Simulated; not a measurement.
```yaml
crystal:
  periodic: [false, false, false]
  atoms:
    - {symbol: Mn, position_ang: [0.047354, 0.403902, -0.068831]}
    - {symbol: C, position_ang: [0.120432, 1.082406, 1.888133]}
    - {symbol: C, position_ang: [0.290634, 2.553417, 2.069063]}
    - {symbol: C, position_ang: [-1.145506, 0.424642, 1.661119]}
    - {symbol: C, position_ang: [-0.839003, -0.920339, 1.291939]}
    - {symbol: C, position_ang: [0.598533, -1.087309, 1.296377]}
    - {symbol: C, position_ang: [1.203013, 0.151919, 1.668386]}
    - {symbol: H, position_ang: [1.250509, 2.924071, 1.657932]}
    - {symbol: H, position_ang: [0.309498, 2.775330, 3.161652]}
    - {symbol: H, position_ang: [-0.553569, 3.134066, 1.647038]}
    - {symbol: H, position_ang: [-2.142218, 0.866706, 1.775936]}
    - {symbol: H, position_ang: [-1.570777, -1.698601, 1.045319]}
    - {symbol: H, position_ang: [1.133796, -2.012811, 1.053515]}
    - {symbol: H, position_ang: [2.273810, 0.354025, 1.789137]}
    - {symbol: C, position_ang: [-0.130289, -1.145187, -1.554815]}
    - {symbol: C, position_ang: [-0.306321, -2.622712, -1.455108]}
    - {symbol: C, position_ang: [-1.192684, -0.170108, -1.693655]}
    - {symbol: C, position_ang: [-0.597385, 1.097652, -1.915758]}
    - {symbol: C, position_ang: [0.854335, 0.925458, -1.908447]}
    - {symbol: C, position_ang: [1.132634, -0.446535, -1.681971]}
    - {symbol: H, position_ang: [0.543105, -3.121129, -0.950511]}
    - {symbol: H, position_ang: [-0.353208, -3.037274, -2.485971]}
    - {symbol: H, position_ang: [-1.251384, -2.907878, -0.954979]}
    - {symbol: H, position_ang: [-2.267887, -0.382200, -1.644766]}
    - {symbol: H, position_ang: [-1.140430, 2.045190, -2.039766]}
    - {symbol: H, position_ang: [1.605636, 1.718615, -2.028290]}
    - {symbol: H, position_ang: [2.127361, -0.905305, -1.622712]}
basis:
  gaussian: {orbitals: def2-TZVP, initial_orbitals: start.molden}
total_charge: 1
hamiltonian: {xc: pbe}
correlation: {method: rpa}
scf: {omitted_lower_state_checks: [starts]}
```

The file start.molden holds the orbitals of an earlier run on this structure, at another level or in another basis.

```sh
$ dft run in.yaml --threads 2 --pin off --events-out ev --progress --plain --max-ram 32768MiB --backend cuda --devices 0, --max-vram 18GiB
```

Shortened log:

```
Functional definition: PBE
3508 factors; integrals over basis functions are off by at most 1.2e-3 eV
mean field evaluation 1: about -43967.8219 eV, gradient 1.6e1 eV
mean field evaluation 2: about -43968.3168 eV, gradient 9.3e-1 eV
mean field evaluation 4: about -43968.3368 eV, gradient 7.1e-1 eV
mean field evaluation 8: about -43968.3388 eV, gradient 7.2e-4 eV
mean field -43968.33883695 eV, -1615.8066494475 hartree, gradient 1.3e-6 eV, S^2 0.000000; 0 other end points of the search recorded, 0 dependent functions left out; unrestricted orbitals would lower it
mean field evaluation 16: about -43866.8295 eV, gradient 5.9e0 eV
mean field evaluation 32: about -43868.5191 eV, gradient 8.9e-3 eV
17 core orbitals not correlated: weight in the atoms' cores, before any rotation towards them, 1.000 or more for the frozen orbitals, at most 0.000 for the correlated occupied ones
reference -43860.09823373 eV, -1611.8288806473 hartree; 38, 38 occupied and 446, 446 virtual orbitals, 3508 factors
Error: the energy between an occupied orbital and the lowest state that it is excited into in its spin channel is -0.1626 eV and must be positive: a state without a gap has no random-phase energy
```

Q: Can the result of this run be used?

A: No. The run stopped with an error. The reference has no gap: an occupied orbital lies above an empty one, and the correlation energy can't be formed.

Timing: the run behind this (27 atoms in its input) lasted 22 s of wall time on one NVIDIA H100 GPU, with 2 threads of AMD EPYC 7R13. The host and GPU were shared, and the program was a development build.
